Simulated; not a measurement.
Several starts with the same atoms were relaxed. [InH3Cl]−. Multiplicity 1 throughout.

Level of theory: r2SCAN/def2-TZVPD with def2 ECPs, restricted.

|  | start | first stationary point | final structure | point group | ΔE (kcal/mol) |
|---|---|---|---|---|---|
| A | trigonal monopyramidal, Cl at the apex | minimum | same bonds, tetrahedral | C3v | 0.0 |
| B | square pyramidal with the centre at the apex | minimum | same bonds, tetrahedral | C3v | 0.0 |
| C | trigonal monopyramidal, H at the apex | minimum | same bonds, tetrahedral | C3v | 0.0 |
| D | seesaw, trans H/H | minimum | same bonds, tetrahedral | C3v | 0.0 |
| E | square planar, trans Cl/H, H/H | first-order saddle (C2v; four-coordinate with largest angles of 180° and 158°, trans Cl/H, H/H; against the end: Cl–In 2.88 against 2.50 Å; H–In 1.73/1.86 against 1.76 Å; sorted bond angles differing by up to 76°) | same bonds, tetrahedral | C3v | 0.0 |
| F | seesaw, trans Cl/H | minimum | same bonds, tetrahedral | C3v | 0.0 |
| G | square planar, trans Cl/H, H/H | first-order saddle (C2v; four-coordinate with largest angles of 180° and 158°, trans Cl/H, H/H; against the end: Cl–In 2.88 against 2.50 Å; H–In 1.73/1.86 against 1.76 Å; sorted bond angles differing by up to 76°) | same bonds, tetrahedral | C3v | 0.0 |
| H | square pyramidal with the centre at the apex | minimum | same bonds, tetrahedral | C3v | 0.0 |
| I | tetrahedral | minimum | same bonds, tetrahedral | C3v | 0.0 |

A symmetric start tends to keep its symmetry and may stop on a saddle point; such points were followed down their imaginary modes. ΔE is the electronic energy of the final structure above the lowest one found. Bonds are judged by distance (1.2 times the sum of covalent radii, 1.32 for bridging hydrogen, 1.5 where pieces are held stiffly; atoms across a flat four-ring of two O, N, S or halogen bridges, and doubly bridged s-block atoms, are not joined). These are local relaxations, not a global search.
